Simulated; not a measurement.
Consider the redistribution: `OP[SiH2][SiH3]` + `C/N=[C](\C)[GaH2]` → `OP[SiH2][GaH2]` + `C/N=C(\C)[SiH3]`.

Computed with an electronic-structure code on PBE0-D4/def2-TZVP structures; ΔE is electronic, products minus reactants. CCSD(T)/CBS is the MP2 limit (def2-TZVPP, def2-QZVPP) plus CCSD(T) − MP2 in def2-TZVPP, frozen cores. Double bonds are as drawn, so ΔE can hold a change between cis and trans. For Ga outer-core shells are correlated without core-valence functions, which leaves a few kJ/mol of doubt a bond. Scalar relativity is left out up to krypton. One conformer a species, not always the lowest. Close contacts that the SMILES don't draw, and that count in the energies: Ga···O 2.19 Å in `OP[SiH2][GaH2]`.

| species | CCSD(T)/CBS(def2) energy (Eh) |
| --- | --- |
| `OP[SiH2][SiH3]` | -998.47617 |
| `C/N=[C](\C)[GaH2]` | -2097.56159 |
| `OP[SiH2][GaH2]` | -2632.73986 |
| `C/N=C(\C)[SiH3]` | -463.31866 |

Work out ΔE.

ΔE = (-2632.73986) + (-463.31866) − (-998.47617) − (-2097.56159) = -0.02076 Eh = -0.56 eV.

Largest T1 diagnostic among the species: 0.014.

In def2-TZVPP, CCSD(T) changes the Hartree–Fock value by −0.14 eV (the triples alone add −0.02 eV) and MP2 changes it by −0.16 eV. From PBE to PBE0 (25 % exact exchange), in def2-TZVPP and without D4, ΔE moves by −0.03 eV.

Wall times of runs on species here (10 to 14 atoms): PBE0-D4/def2-TZVPP single point (4 runs), 1.9 to 5.5 s each on 2 to 4 threads, plus one NVIDIA H100 GPU for one of the runs; PBE0-D4/def2-TZVP vibrational analysis, 37 s on one NVIDIA H100 GPU, with 2 threads. They ran on various AMD EPYC, Arm Neoverse and Intel Xeon processors. The hosts and some GPUs were shared with other jobs. The program was a development build.
